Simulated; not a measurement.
Reactions of C3H7Cl, SMILES `CCCCl`.

Isolated molecules relaxed with PBE0-D4/def2-TZVP; ΔE leaves out vibrations. CBS: MP2 limit from def2 TZ/QZ plus the TZ coupled-cluster correction, frozen cores. This one scheme is used for every species. Functionals use def2-TZVPP. def2 core potentials past Kr. For Br, In outer-core shells are correlated without core-valence functions, which leaves a few kJ/mol of doubt a bond. Scalar relativity is left out up to krypton. One conformer a species, not always the lowest.

```tsv
reaction	PBE0-D4 (eV)	HF/CBS(def2) (eV)
`CCCCl` + `C=CCS` → `C=CCSCC` + `CCl`	0.01	0.12
`CCCCl` + `[AlH2][SH]` → `CCC[S][AlH2]` + HCl	-0.02	0.10
`CCCCl` + `OB(O)O` → `CCOB(O)O` + `CCl`	0.54	0.40
`CCCCl` + `[OH][In]([Cl])[Br]` → `C[O][In]([Cl])[Br]` + `CCCl`	0.63	0.53
`CCCCl` + `BC` → `BCCCl` + `CC`	0.08	0.05
`CCCCl` + `CSC` → `CCCCSC` + HCl	-0.18	-0.05
`CCCCl` + `[SiH3][SiH3]` → `[SiH3][SiH2]CCl` + `CC`	-0.19	-0.14
`CCCCl` + `O[SiH3]` → `[SiH3]OCCCl` + CH₄	0.39	0.30
`CCCCl` + `COB(O)F` → `COB(F)OC` + `CCCl`	0.57	0.44
```

(1) Give the CCSD(T)/CBS values in the same order. (Best estimate.)

Largest T1 diagnostic: 0.014, for `C[O][In]([Cl])[Br]`.

Results:

(1) The calculation gave: 0.02, -0.03, 0.55, 0.65, 0.08, -0.21, -0.18, 0.41, 0.58 eV.

Wall-clock times of runs on species here: PBE0-D4/def2-TZVP vibrational analysis (18 runs), 1.5 s to 3.6 min each. They ran on 2 to 4 threads of various AMD EPYC and Arm Neoverse processors (where recorded), plus one NVIDIA H100 GPU for 2 of the runs. Some shared hosts and GPUs; development build.
